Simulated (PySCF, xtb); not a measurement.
C3H9NSi, SMILES [SiH3][C@H]1CCN1.

GFN2-xTB (xtb) at its own geometry gives an orbital gap of 4.57 eV and a dipole moment of 1.24 D.

Coordinates come from a PBE0-D3(BJ)/def2-SVP optimisation. The structure was generated by enumeration; whether it is a known compound was not checked.

Task: What does PySCF with PBE/def2-TZVP give? (The exact figures need the calculation; the answer reports its results.)

Result: gap 5.00 eV (levels -5.09 and -0.08 eV), dipole 1.78 D.
